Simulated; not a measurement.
`C[O][In]([F])[SH]` + CH₄ → `C[O][In]([CH3])[F]` + H₂S  (formal exchange of groups at the In–S bond)

Program: an electronic-structure code. Geometries: PBE0-D4/def2-TZVP. ΔE: electronic, gas phase. CCSD(T)/CBS adds triple-zeta CCSD(T) − MP2 to the extrapolated MP2 energy (def2 sets, frozen cores). This one scheme is used for every species. def2 core potentials past Kr. For In outer-core shells are correlated without core-valence functions, which leaves a few kJ/mol of doubt a bond. One conformer a species, not always the lowest.

`C[O][In]([F])[SH]`:

Z-matrix (Å, degrees):
```
C
O 1 1.412
H 1 1.095 2 109.1
H 1 1.096 2 113.7 3 120.5
H 1 1.096 2 109.9 3 -118.4
In 2 1.961 1 121.8 3 -129.0
S 6 2.345 2 127.7 1 -178.3
F 6 1.948 2 111.8 1 2.3
H 7 1.345 6 92.1 2 0.5
```

CH₄:

Z-matrix (Å, degrees):
```
C
H 1 1.090
H 1 1.090 2 109.5
H 1 1.090 2 109.5 3 -120.0
H 1 1.090 2 109.5 3 120.0
```

`C[O][In]([CH3])[F]`:

```xyz
11

C     0.603    2.201    0.785
O    -0.357    1.291    0.301
In    0.082   -0.571   -0.149
C    -1.077   -2.181   -0.886
F     1.999   -0.785    0.223
H     1.604    1.767    0.884
H     0.296    2.573    1.770
H     0.672    3.061    0.109
H    -1.940   -2.335   -0.239
H    -0.460   -3.077   -0.907
H    -1.423   -1.944   -1.892
```

H₂S:

```xyz
3

S     0.174   -0.033    0.594
H    -0.435   -0.884   -0.245
H     0.261    0.917   -0.349
```

| species | HF/def2-SVP energy (Eh) |
| --- | --- |
| `C[O][In]([F])[SH]` | -800.99483 |
| CH₄ | -40.16918 |
| `C[O][In]([CH3])[F]` | -442.55704 |
| H₂S | -398.56703 |

Problem. Work out ΔE.

Solution. ΔE = (-442.55704) + (-398.56703) − (-800.99483) − (-40.16918) = 0.03994 Eh = +25.1 kcal/mol. CCSD(T)/CBS gives +21.7 kcal/mol.

Largest T1 diagnostic among the species: 0.016.

Leaving LDA and LC-ωPBE aside and taking each functional with its dispersion term where it has one, the values, not all of them listed here, spread over 2.4 kcal/mol, from CAM-B3LYP-D4 to B97M-V. LDA lies −1.5 kcal/mol from PBE without D4. In def2-TZVPP, CCSD(T) changes the Hartree–Fock value by −3.5 kcal/mol (the triples alone add +0.1 kcal/mol) and MP2 changes it by −3.2 kcal/mol. From BLYP to BHLYP (50 % exact exchange), in def2-TZVPP and without D4, ΔE moves by +1.1 kcal/mol.

Wall times of runs on species here (3 to 11 atoms): PBE0-D4/def2-TZVPP single point (4 runs), 0.25 to 3.1 s each on 2 to 4 threads; B3LYP-D4/def2-TZVPP single point (4 runs), 0.25 to 4.6 s each on 2 to 4 threads; LC-wPBE/def2-TZVPP single point (2 runs), 2.1 to 2.4 s each on 4 threads; B97M-V/def2-TZVPP single point (4 runs), 0.55 to 11 s each on 2 to 4 threads; PBE0-D4/def2-TZVP relaxation (4 runs), 0.6 s to 1.8 min each on 2 to 4 threads; CCSD(T)/def2-TZVPP single point (4 runs), 0.3 s to 5.6 min each on 2 to 4 threads. They ran on Arm Neoverse V2 or Intel Xeon at 2.8 GHz (where recorded). Some hosts were shared with other jobs. The program was a development build.
